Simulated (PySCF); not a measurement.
Lowest singlet excitation (eV) of eight compounds of closed-shell metals: TDDFT-PBE beside TDDFT-PBE0, computed with PySCF for isolated molecules in the bases named; differences from unrounded values. The eight are the first of their class met in an unordered collection, after screening for sound electronic states; none was chosen by its value. Each molecule has one DFT geometry for both levels.

```tsv
molecule	basis	TDDFT-PBE0
GaHBr2, SMILES [Br][GaH][Br]	def2-SVPD	5.28
Ga(OH)3(OH2) (GaH5O4), SMILES O.[OH][Ga]([OH])[OH] (of its parts, which are bonded in the computed structure), neutral, multiplicity 1	def2-SVPD	6.41
Ga(H)2(Et) (C2H7Ga), SMILES C[CH2][GaH2]	def2-SVPD	4.67
Ga(F)(OMe)(NH2) (CH₅FGaNO), SMILES [Ga]([F])([O]C)[NH2]	def2-SVPD	5.44
Al(CF3)(F)(OH) (CHAlF4O), SMILES [OH][Al]([F])[C](F)(F)F	def2-SVPD	7.32
Al(CF3)(OH)2 (CH₂AlF₃O₂), SMILES F[C]([Al]([OH])[OH])(F)F	def2-SVPD	7.17
Ga(H)2(nPr) (C3H9Ga), SMILES [CH2]([GaH2])CC	def2-SVPD	4.72
Ga(OH)(SiH3)2 (GaH7OSi2), SMILES [Ga]([OH])([SiH3])[SiH3]	def2-SVPD	4.15
```

Question: Estimate the TDDFT-PBE values and say how TDDFT-PBE differs from TDDFT-PBE0 over the set. (Estimate from the structure and the level; the computed values follow.)

Answer: 
| molecule | TDDFT-PBE | difference |
|---|---|---|
| GaHBr2, SMILES [Br][GaH][Br] | 4.63 | -0.64 |
| Ga(OH)3(OH2) (GaH5O4), SMILES O.[OH][Ga]([OH])[OH] (of its parts, which are bonded in the computed structure), neutral, multiplicity 1 | 5.29 | -1.13 |
| Ga(H)2(Et) (C2H7Ga), SMILES C[CH2][GaH2] | 4.22 | -0.45 |
| Ga(F)(OMe)(NH2) (CH₅FGaNO), SMILES [Ga]([F])([O]C)[NH2] | 4.62 | -0.82 |
| Al(CF3)(F)(OH) (CHAlF4O), SMILES [OH][Al]([F])[C](F)(F)F | 6.40 | -0.92 |
| Al(CF3)(OH)2 (CH₂AlF₃O₂), SMILES F[C]([Al]([OH])[OH])(F)F | 6.20 | -0.97 |
| Ga(H)2(nPr) (C3H9Ga), SMILES [CH2]([GaH2])CC | 4.27 | -0.46 |
| Ga(OH)(SiH3)2 (GaH7OSi2), SMILES [Ga]([OH])([SiH3])[SiH3] | 3.88 | -0.27 |
TDDFT-PBE lies below TDDFT-PBE0 in 8 and above it in 0 of the eight; the mean signed difference is -0.71 and the largest -1.13 eV.
